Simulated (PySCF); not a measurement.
Molfile (atoms numbered from 1):
```
C3H12OSi2
     RDKit          3D

 18 17  0  0  0  0  0  0  0  0999 V2000
   -0.8088    1.4080   -0.6057 C   0  0  0  0  0  0  0  0  0  0  0  0
   -1.0246   -0.0234   -0.1155 C   0  0  0  0  0  0  0  0  0  0  0  0
   -2.4211   -0.5048   -0.5017 C   0  0  0  0  0  0  0  0  0  0  0  0
    0.3173   -1.2083   -0.7745 Si  0  0  0  0  0  4  0  0  0  0  0  0
    1.7873   -0.6800   -0.3443 O   0  0  0  0  0  0  0  0  0  0  0  0
    3.0460    0.1772    0.2005 Si  0  0  0  0  0  4  0  0  0  0  0  0
   -1.5568    2.0790   -0.1832 H   0  0  0  0  0  0  0  0  0  0  0  0
    0.1757    1.7685   -0.3151 H   0  0  0  0  0  0  0  0  0  0  0  0
   -0.8855    1.4564   -1.6905 H   0  0  0  0  0  0  0  0  0  0  0  0
   -0.9720   -0.0067    0.9802 H   0  0  0  0  0  0  0  0  0  0  0  0
   -2.5969   -1.5144   -0.1373 H   0  0  0  0  0  0  0  0  0  0  0  0
   -3.1853    0.1498   -0.0840 H   0  0  0  0  0  0  0  0  0  0  0  0
   -2.5364   -0.5120   -1.5835 H   0  0  0  0  0  0  0  0  0  0  0  0
    0.1880   -2.5372   -0.1747 H   0  0  0  0  0  0  0  0  0  0  0  0
    0.3227   -1.2468   -2.2378 H   0  0  0  0  0  0  0  0  0  0  0  0
    2.9730    0.1743    1.6608 H   0  0  0  0  0  0  0  0  0  0  0  0
    2.9386    1.5375   -0.3286 H   0  0  0  0  0  0  0  0  0  0  0  0
    4.2299   -0.5110   -0.3062 H   0  0  0  0  0  0  0  0  0  0  0  0
  1  2  1  0
  2  3  1  0
  2  4  1  0
  4  5  1  0
  5  6  1  0
  1  7  1  0
  1  8  1  0
  1  9  1  0
  2 10  1  0
  3 11  1  0
  3 12  1  0
  3 13  1  0
  4 14  1  0
  4 15  1  0
  6 16  1  0
  6 17  1  0
  6 18  1  0
M  END
```

PySCF 2.14.0 with density-fitted response routines calculation with shielding tensors at PBE0/pcSseg-1 (GIAO) and geometry: GFN2-xTB; in vacuum, single conformer, relativity neglected, equivalent nuclei averaged.

Q: Predict the 2D correlation tables (HSQC, COSY, HMBC).

A: 

HSQC (one-bond C–H):
```csv
δH,δC
1.16 (H10),19.9 (C2)
1.09 (H7/H8/H9/H11/H12/H13),18.3 (C1/C3)
```

COSY cross peaks (H two or three bonds apart, from the bond graph; peaks can be absent where the dihedral angle is near 90°):
```csv
δH,δH
4.90 (H14/H15),1.16 (H10)
1.16 (H10),1.09 (H7/H8/H9/H11/H12/H13)
```

HMBC (two and three bonds, from the bond graph):
```csv
δH,δC
4.90 (H14/H15),"19.9 (C2), 18.3 (C1/C3)"
1.16 (H10),18.3 (C1/C3)
1.09 (H7/H8/H9/H11/H12/H13),"19.9 (C2), 18.3 (C1/C3)"
```

References, each an isolated molecule treated in the same way: TMS for ¹H (σ = 31.72 ppm) and ¹³C (σ = 186.93 ppm).

Short H···H contacts in this conformer between protons four or more bonds apart (candidates for NOE cross peaks, intensity ∝ r⁻⁶): H8···H17 2.77 Å.

Shifts are as computed. Against solution values, carbons near 30 ppm lie about +3 ppm off and those near 130 ppm about +5 ppm. Of 1211 compounds with measured shifts, 218 miss one by over three times the rms of a fit or turn the order of signals round; such compounds aren't used in these exercises.

The PBE0/pcSseg-1 NMR shielding run behind this (18 atoms in its input) needed 44 s of wall time on one thread of Arm Neoverse N1, with a peak memory of 0.81 GiB. The host was shared with other jobs, which can slow a run.
